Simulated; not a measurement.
Ra I, 88 electrons, occupied as [Rn] 7s2. Calculated with a radial shooting solver on a logarithmic mesh with Libxc functionals: Dirac Kohn-Sham, PBE, spin-unpolarised, spherical densities, point nucleus.

Unscreened Slater integrals over Kohn-Sham orbitals (eV). Large and small components are both included.

F0(7s1/2,7s1/2): 5.1741
F0(7s1/2,6p3/2): 6.3725
G1(7s1/2,6p3/2): 0.70525
F0(7s1/2,6p1/2): 6.4599
G1(7s1/2,6p1/2): 0.42583
F0(7s1/2,6s1/2): 6.5380
G0(7s1/2,6s1/2): 0.23889
F0(6p3/2,6p3/2): 11.269
F2(6p3/2,6p3/2): 6.1275
F0(6p3/2,6p1/2): 11.937
G2(6p3/2,6p1/2): 6.2058
F0(6p3/2,6s1/2): 12.537
G1(6p3/2,6s1/2): 7.4021
F0(6p1/2,6p1/2): 12.789
F0(6p1/2,6s1/2): 13.581
G1(6p1/2,6s1/2): 9.2237
F0(6s1/2,6s1/2): 14.586

Timing: the calculation behind this needed 0.19 s of wall time on one thread (processor not recorded).
